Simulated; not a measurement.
Results of a calculation; reference values are marked as such.
All-electron atom: Cm III in [Rn] 5f8 (the NIST ground configuration).

Code: a radial shooting solver on a logarithmic mesh with Libxc functionals. Model: Dirac Kohn-Sham, PBE, spin-unpolarised, spherical densities, finite nucleus; open shells fill j = l - 1/2 first; Fermi nuclear charge, rms radius 5.8153 fm.

Energy parts (hartree):
| part | energy |
|---|---|
| total | -31338.9090 |
| kinetic | 39259.0045 |
| electron-nucleus | -81657.6112 |
| Hartree | 11577.7942 |
| exchange-correlation | -518.0965 |

Orbitals (lengths in bohr, moments of r in powers of bohr; <r^-3> diverges for s and p1/2):
| orbital | occ. | eigenvalue (hartree) | <r^-3> | <1/r> | <r> |
|---|---|---|---|---|---|
| 1s1/2 | 2 | -4717.526 | - | 132.4 | 0.01281 |
| 2s1/2 | 2 | -895.9754 | - | 33.81 | 0.05290 |
| 2p1/2 | 2 | -866.3722 | - | 33.83 | 0.04254 |
| 2p3/2 | 4 | -692.2135 | 41300 | 23.94 | 0.05333 |
| 3s1/2 | 2 | -229.5751 | - | 12.25 | 0.1380 |
| 3p1/2 | 2 | -215.8232 | - | 12.17 | 0.1292 |
| 3p3/2 | 4 | -175.2481 | 10440 | 9.547 | 0.1486 |
| 3d3/2 | 4 | -153.3751 | 1866 | 9.451 | 0.1278 |
| 3d5/2 | 6 | -145.3456 | 1399 | 8.946 | 0.1334 |
| 4s1/2 | 2 | -60.25199 | - | 5.255 | 0.2987 |
| 4p1/2 | 2 | -53.92080 | - | 5.149 | 0.2961 |
| 4p3/2 | 4 | -43.11627 | 2820 | 4.251 | 0.3337 |
| 4d3/2 | 4 | -33.02761 | 477.4 | 4.075 | 0.3287 |
| 4d5/2 | 6 | -31.06950 | 347.8 | 3.898 | 0.3397 |
| 4f5/2 | 6 | -17.78577 | 88.18 | 3.647 | 0.3250 |
| 4f7/2 | 8 | -17.25716 | 82.05 | 3.580 | 0.3303 |
| 5s1/2 | 2 | -13.95209 | - | 2.362 | 0.6145 |
| 5p1/2 | 2 | -11.40610 | - | 2.251 | 0.6356 |
| 5p3/2 | 4 | -8.72168 | 696.9 | 1.912 | 0.7157 |
| 5d3/2 | 4 | -4.98009 | 99.36 | 1.691 | 0.7918 |
| 5d5/2 | 6 | -4.58067 | 71.12 | 1.621 | 0.8198 |
| 5f5/2 | 6 | -0.63037 | 8.497 | 1.073 | 1.259 |
| 5f7/2 | 2 | -0.58242 | 7.601 | 1.038 | 1.305 |
| 6s1/2 | 2 | -2.41923 | - | 0.9832 | 1.362 |
| 6p1/2 | 2 | -1.67893 | - | 0.8691 | 1.522 |
| 6p3/2 | 4 | -1.26170 | 101.6 | 0.7240 | 1.778 |
| 6d3/2 | 0 | -0.49756 | 6.661 | 0.4737 | 2.668 |
| 6d5/2 | 0 | -0.47164 | 4.552 | 0.4500 | 2.795 |
| 7s1/2 | 0 | -0.54875 | - | 0.3695 | 3.404 |

The highest occupied level is 5f7/2 at -15.848 eV. For comparison, the ionisation energy in NIST's Atomic Spectra Database is 20.1 eV (semi-empirical). In exact Kohn-Sham theory the highest level is minus the ionisation energy, but local and semilocal functionals leave it too shallow, through self-interaction and a potential that decays too fast; potentials with the right tail come closer. The density falls to 0.001 e/bohr^3 at r = 3.68 bohr. Summed over all electrons, <r^2> = 55.53 bohr^2, which gives a Langevin (diamagnetic) susceptibility term of -44 x 10^-6 cm^3/mol. The electron density at the nucleus is 8.671e+06 e/bohr^3.

Beside tabulated values, note that spin-unpolarised runs miss the spin-polarisation part of the exchange energy of open shells.

The run behind this took 0.2 s of wall time on one thread (processor not recorded).
